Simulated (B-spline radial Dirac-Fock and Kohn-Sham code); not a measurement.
**Compton profile of Rn³⁹⁺**

System: Rn³⁹⁺ in the configuration [Kr] 4d10 4f1.

Level of theory: the impulse approximation on configuration-average Dirac-Fock orbitals; an atomic code on a B-spline grid. pz is in atomic units of momentum; subshell profiles are per electron, for a selection of subshells; open shells are spread over both j values by their weights.

```
  pz   J total   J 2p1/2   J 3s1/2   J 4f7/2
   0     2.127    0.0142    0.0637    0.0443
0.46     2.123    0.0142    0.0634    0.0443
0.67     2.118    0.0142    0.0631    0.0443
0.98     2.107    0.0142    0.0625    0.0443
 1.4     2.086    0.0142    0.0613    0.0443
 2.1     2.034    0.0142    0.0584    0.0443
 3.1     1.919    0.0142    0.0527    0.0443
 4.5     1.687    0.0142    0.0428    0.0438
 6.5     1.286    0.0142    0.0282    0.0402
 9.6    0.7982    0.0140    0.0121    0.0268
  14    0.4772    0.0133   0.00526   0.00963
  20    0.2657    0.0116   0.00477   0.00180
  30    0.1090   0.00762   0.00177  0.000121
  44   0.03976   0.00341  0.000225  5.08e-06
  64   0.01389  0.000992  0.000154    < 1e-6
  93  0.004671  0.000203  8.71e-05    < 1e-6
 140  0.001255  2.96e-05  2.50e-05    < 1e-6
```

J(0) = 2.127. The 4d5/2 subshell gives the largest part, 17 %.

Mean momentum ⟨p⟩ by subshell (a.u.): 1s1/2 98.3, 2s1/2 35.0, 2p1/2 45.7, 2p3/2 38.2, 3s1/2 17.7, 3p1/2 21.0, 3p3/2 18.8, 3d3/2 22.6, 3d5/2 21.9, 4s1/2 10.2, 4p1/2 11.5, 4p3/2 10.6, 4d3/2 12.0, 4d5/2 11.7, 4f5/2 13.1, 4f7/2 12.9.

Values without a named source are computed, but for edge energies of neutral atoms, which are taken from tables.
